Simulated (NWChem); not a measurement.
```json
[
 {"": "A", "SMILES": "[F][W](=[NH])([F])=[O]", "formula": "WNHOF2", "geometry optimised at": "PBE0/def2-SVP"},
 {"": "B", "SMILES": "[Cl][Hf]([F])([F])[F]", "formula": "HfClF3", "geometry optimised at": "PBE-D3(BJ)/def2-SVP"},
 {"": "C", "SMILES": "FC(F)[SiH](F)F", "formula": "CH2F4Si", "geometry optimised at": "B3LYP/6-31G* (spherical d)"},
 {"": "D", "SMILES": "BF", "formula": "BH2F", "geometry optimised at": "B3LYP/6-31G* (spherical d)"}
]
```

Problem. Rank by vertical ionisation energy (ΔSCF), lowest first, as NWChem gives it at PBE0/def2-SVP; def2 core potentials past Kr. Flexible species stand in one conformer each, which need not be the lowest.

Solution. A (10.96 eV), C (11.64 eV), D (12.42 eV), B (12.66 eV)
